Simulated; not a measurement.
Species: Hs III. Configuration: [Rn] 5f14 6d5 7s1.

Calculated with a radial shooting solver on a logarithmic mesh with Libxc functionals: Dirac Kohn-Sham, revPBE, spin-unpolarised, spherical densities, finite nucleus; open shells are shared between the two j in proportion to 2j + 1; Fermi nuclear charge, rms radius 5.97 fm (estimated from 0.836 A^(1/3) + 0.57 fm).

Energy parts (eV):
total: -1166306.59
kinetic: 1601294.11
electron-nucleus: -3169160.38
Hartree: 419328.12
exchange-correlation: -17768.44

Orbitals (lengths in bohr, moments of r in powers of bohr; <r^-3> diverges for s and p1/2):
1s1/2: occ. 2; eigenvalue (eV) -173495.8; <r^4> 7.872e-08; small-component weight 1.88e-01
2s1/2: occ. 2; eigenvalue (eV) -34642.35; <r^4> 9.691e-06; small-component weight 4.59e-02
2p1/2: occ. 2; eigenvalue (eV) -33691.89; <r^4> 5.157e-06; small-component weight 4.64e-02
2p3/2: occ. 4; eigenvalue (eV) -24860.29; <r^-3> 64350; <r^4> 0.00001385; small-component weight 3.59e-02
3s1/2: occ. 2; eigenvalue (eV) -9192.650; <r^4> 0.0003470; small-component weight 1.61e-02
3p1/2: occ. 2; eigenvalue (eV) -8733.493; <r^4> 0.0002824; small-component weight 1.61e-02
3p3/2: occ. 4; eigenvalue (eV) -6616.356; <r^-3> 17180; <r^4> 0.0005761; small-component weight 1.30e-02
3d3/2: occ. 4; eigenvalue (eV) -5896.546; <r^-3> 3105; <r^4> 0.0003495; small-component weight 1.29e-02
3d5/2: occ. 6; eigenvalue (eV) -5518.278; <r^-3> 2133; <r^4> 0.0004208; small-component weight 1.22e-02
4s1/2: occ. 2; eigenvalue (eV) -2577.984; <r^4> 0.006578; small-component weight 6.19e-03
4p1/2: occ. 2; eigenvalue (eV) -2356.384; <r^4> 0.006393; small-component weight 6.11e-03
4p3/2: occ. 4; eigenvalue (eV) -1762.338; <r^-3> 4945; <r^4> 0.01185; small-component weight 4.91e-03
4d3/2: occ. 4; eigenvalue (eV) -1416.256; <r^-3> 867.7; <r^4> 0.01140; small-component weight 4.69e-03
4d5/2: occ. 6; eigenvalue (eV) -1316.639; <r^-3> 575.7; <r^4> 0.01329; small-component weight 4.43e-03
4f5/2: occ. 6; eigenvalue (eV) -861.4205; <r^-3> 154.5; <r^4> 0.01128; small-component weight 4.08e-03
4f7/2: occ. 8; eigenvalue (eV) -832.5814; <r^-3> 140.9; <r^4> 0.01212; small-component weight 3.97e-03
5s1/2: occ. 2; eigenvalue (eV) -652.5439; <r^4> 0.09908; small-component weight 2.28e-03
5p1/2: occ. 2; eigenvalue (eV) -555.8806; <r^4> 0.1100; small-component weight 2.17e-03
5p3/2: occ. 4; eigenvalue (eV) -391.4063; <r^-3> 1360; <r^4> 0.2050; small-component weight 1.69e-03
5d3/2: occ. 4; eigenvalue (eV) -250.4096; <r^-3> 211.9; <r^4> 0.2852; small-component weight 1.46e-03
5d5/2: occ. 6; eigenvalue (eV) -226.6651; <r^-3> 137.5; <r^4> 0.3374; small-component weight 1.36e-03
5f5/2: occ. 6; eigenvalue (eV) -64.1361; <r^-3> 25.06; <r^4> 0.9605; small-component weight 9.12e-04
5f7/2: occ. 8; eigenvalue (eV) -59.6436; <r^-3> 22.33; <r^4> 1.075; small-component weight 8.73e-04
6s1/2: occ. 2; eigenvalue (eV) -123.0010; <r^4> 1.964; small-component weight 6.24e-04
6p1/2: occ. 2; eigenvalue (eV) -90.4730; <r^4> 2.780; small-component weight 5.32e-04
6p3/2: occ. 4; eigenvalue (eV) -59.8440; <r^-3> 234.9; <r^4> 6.234; small-component weight 3.58e-04
6d3/2: occ. 2; eigenvalue (eV) -24.3235; <r^-3> 21.11; <r^4> 24.04; small-component weight 1.91e-04
6d5/2: occ. 3; eigenvalue (eV) -22.0511; <r^-3> 12.84; <r^4> 30.98; small-component weight 1.67e-04
7s1/2: occ. 1; eigenvalue (eV) -23.6783; <r^4> 70.87; small-component weight 1.06e-04
7p1/2: occ. 0; eigenvalue (eV) -16.7631; <r^4> 141.3; small-component weight 7.48e-05
7p3/2: occ. 0; eigenvalue (eV) -13.1676; <r^-3> 28.34; <r^4> 297.7; small-component weight 5.18e-05

The highest occupied level is 6d5/2 at -22.051 eV. For comparison, the ionisation energy in NIST's Atomic Spectra Database is 29.3 eV (semi-empirical). In exact Kohn-Sham theory the highest level is minus the ionisation energy, but local and semilocal functionals leave it too shallow, through self-interaction and a potential that decays too fast; potentials with the right tail come closer. The density falls to 0.001 e/bohr^3 at r = 4.00 bohr. The electron density at the nucleus is 2.462e+07 e/bohr^3.

Beside tabulated values, note that spin-unpolarised runs miss the spin-polarisation part of the exchange energy of open shells.

Cost: the calculation behind this took 0.26 s on one thread (processor not recorded).
